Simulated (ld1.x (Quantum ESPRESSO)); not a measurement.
# What the settings do to the TM potential of Pu

Base potential:

ld1.x (Quantum ESPRESSO) 7.5 input, shortened:

```
&input
   title='Pu', zed=94., rel=0, dft='PZ', iswitch=3,
   config='[Rn] 5f6 6d0 7s2 7p0'
 /
 &inputp
   pseudotype=2, tm=.true., lloc=1,
   nlcc=.true., new_core_ps=.true.
 /
4
7S  1  0   2.00   0.00  3.15  3.15  0.0
6D  3  2   0.00   0.00  3.55  3.55  0.0
5F  4  3   6.00   0.00  1.20  1.20  0.0
7P  2  1   0.00   0.00  3.45  3.45  0.0
 &test
   configts(1)='5f6 6d0 7s2 7p0'
 /
```

Cutoffs, loose and tight: the cutoffs (Ry, on a coarse ladder) from which the occupation-weighted sum of valence levels, in a spherical-Bessel basis at the reference potential, stays within 10 and 1 mRy of its value at 400 Ry. They do not see the model core or the augmentation charge, which bear on the density cutoff. Test errors are all-electron minus pseudo excitation energies from the reference, over the configurations 5f6 6d0 7s1 7p0; 5f6 6d0 7s0 7p0; 5f5 6d0 7s0 7p0; 5f6 6d0.5 7s1.5 7p0; 5f6 6d1 7s0 7p0; 5f4 6d0 7s0 7p0; 5f6 6d0 7s0 7p1 (two spin-polarised tests are not counted in the largest error). A dash means not determined; rows that change the core or the reference have their own tests. The largest error is taken over the tests solved by every variant that gives reliable tests at all: 5f5 6d0 7s0 7p0; 5f6 6d0 7s0 7p0; 5f6 6d0 7s0 7p1; 5f6 6d0 7s1 7p0; 5f6 6d0.5 7s1.5 7p0; 5f6 6d1 7s0 7p0.

A true bound ghost makes a file unfit for plane-wave use even where its test errors are small: the radial tests pick states by their node count and pass the ghost by. Where a test does run into it, the solver fails or the error is huge.

| change | outcome | cutoff, loose | cutoff, tight | bound ghosts | largest test error (meV) |
| --- | --- | --- | --- | --- | --- |
| base | generated | 160 Ry | 180 Ry | s | -2166 |
| wave 6d (bound): rc 3.55 bohr becomes 6d (bound): rc 2.26 bohr | generated | 160 Ry | 180 Ry | s | -2166 |
| wave 6d (bound): rc 3.55 bohr becomes 6d (bound): rc 2.76 bohr | generated | 160 Ry | 180 Ry | s | -2166 |
| wave 6d (bound): rc 3.55 bohr becomes 6d (bound): rc 3.36 bohr | generated | 160 Ry | 180 Ry | s | -2166 |
| wave 6d (bound): rc 3.55 bohr becomes 6d (bound): rc 3.78 bohr | generated | 160 Ry | 180 Ry | s | -2166 |
| wave 6d (bound): rc 3.55 bohr becomes 6d (bound): rc 4.20 bohr | generated | 160 Ry | 180 Ry | s | -2166 |
| wave 6d (bound): rc 3.55 bohr becomes 6d (bound): rc 4.68 bohr | generated | 160 Ry | 180 Ry | s | -2166 |
| wave 6d (bound): rc 3.55 bohr becomes 6d (bound): rc 5.20 bohr | generated | 160 Ry | 180 Ry | s | -2166 |

Reading the sweep of the d radius (base included, trends over the rows without a ghost): Bound ghosts are found at 2.26, 2.76, 3.36, 3.55, 3.78, 4.2, 4.68, 5.2 bohr. Every judged row has one, so this setting neither creates nor removes them.

Run times: 8 timed runs behind this needed 2.4 to 2.5 s of wall time each (median 2.5 s), on one thread (processor not recorded).
